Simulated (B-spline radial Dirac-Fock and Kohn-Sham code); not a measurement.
**Fm²⁺: input and output of one calculation**

ΔSCF core binding energies without Breit or QED terms, calculated with an atomic code on a B-spline grid. Keys: rel is the Hamiltonian (dirac, or spin-free x2c and nr, where L3 and M5 stand for the whole 2p and 3d shells), method is hf or an exchange,correlation pair (spin-unpolarised, also for the hole states), nuc the nuclear model, radius_factor scales its radius, rmax is the box in bohr, h the logarithmic mesh step, order the B-spline order, points the quadrature points per cell, c_factor scales the speed of light, and damp, ndamp, maxit and tol steer the iteration. The run stops when the commutator error falls below 10·tol·max(1, Z/10), or the numerical noise floor, and the energy has settled to about 1e-8 Ha; the virial ratio is −V/T.

Input (task.json):

```json
{"items": [{"Z": 100, "q": 2, "cfg": [[1, 0, 2], [2, 0, 2], [2, 1, 6], [3, 0, 2], [3, 1, 6], [3, 2, 10], [4, 0, 2], [4, 1, 6], [4, 2, 10], [4, 3, 14], [5, 0, 2], [5, 1, 6], [5, 2, 10], [5, 3, 12], [6, 0, 2], [6, 1, 6]], "A": 257, "rrms": 5.8852, "do": "settings", "holes": ["K", "L3", "M5"],
  "settings": [{"rel": "dirac", "method": "hf", "nuc": "fermi", "radius_factor": 1.0, "rmax": 45.0, "h": 0.4, "order": 8, "points": 10, "c_factor": 1.0, "maxit": 60, "damp": 0.5, "ndamp": 3, "tol": 1e-08}]}]}
```

Command: `python xray2_run.py task.json out`

Ground-state iterations:

```
iter   energy (Ha)        error
   1   -34857.81827048  6.74e+00
   2   -34861.74613610  4.13e-01
   3   -34862.94469548  1.71e-01
   4   -34862.99827631  8.57e-02
   5   -34863.00608094  1.71e-02
   6   -34863.00693958  5.16e-03
   7   -34863.00697861  1.15e-03
   8   -34863.00697691  7.44e-04
   9   -34863.00698356  5.53e-05
  10   -34863.00698359  5.48e-06
  11   -34863.00698359  9.35e-07
```

The ground state converged in 11 iterations, with total energy -34863.00698 Ha, virial ratio 1.77744 and highest orbital energy -25.87 eV. ΔSCF binding energies: K (1s) 142929.0 eV, L3 (2p3/2) 20963.3 eV, M5 (3d5/2) 4521.8 eV.
